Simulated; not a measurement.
C2H7OSi, charge +1, singlet, geometry from GFN2-xTB (a state made from the parent by changing its charge). Base run: CAM-B3LYP/3-21G.

Here is a job for the program.
Input:
```yaml
crystal:
  periodic: [false, false, false]
  atoms:
    - {symbol: C, position_ang: [1.67949097, -0.76676134, 0.18327706]}
    - {symbol: Si, position_ang: [-0.01384229, 0.00342203, -0.00057296]}
    - {symbol: C, position_ang: [-1.71884048, -0.71343264, 0.29720471]}
    - {symbol: O, position_ang: [0.12960145, 1.49782891, -0.48967204]}
    - {symbol: H, position_ang: [1.86190981, -1.10141593, 1.20434197]}
    - {symbol: H, position_ang: [1.79771275, -1.63954169, -0.45869020]}
    - {symbol: H, position_ang: [2.45639283, -0.04536099, -0.08014475]}
    - {symbol: H, position_ang: [-2.32544050, -0.68947125, -0.61055378]}
    - {symbol: H, position_ang: [-2.26099201, -0.14923794, 1.05899161]}
    - {symbol: H, position_ang: [-1.67905437, -1.74944905, 0.63090419]}
    - {symbol: H, position_ang: [-0.45745107, 2.22510113, -0.70234193]}
basis:
  gaussian:
    orbitals: 3-21G.json
hamiltonian:
  xc: cam_b3lyp
total_charge: 1
```
The basis file holds 3-21G in the JSON format of the Basis Set Exchange.

The base run was repeated with changes; each row names its change, and settings that it needs were set with it.

```csv
change,ΔE vs base (mEh)
base,0.000
"point_charge = charge:1.0 position_ang:3.4388, -4.7415, -0.1524",88.382
"final_grid = 10, 20, 41",0.000
accuracy = high,0.023
nuclear_model = gaussian,?
"final_grid = 6, 12, 29",0.002
"point_charge = charge:-1.0 position_ang:3.9621, -2.7643, 3.2328",-93.913
"final_grid = 14, 28, 59",0.000
lower_state_search = off,0.000
fitting.mean_field = cc-pVTZ-JKFIT,-0.177
fitting.mean_field = def2-universal-JKFIT,-0.151
```

Fill in the missing entries.


- nuclear_model = gaussian, ΔE vs base (mEh): 0.148
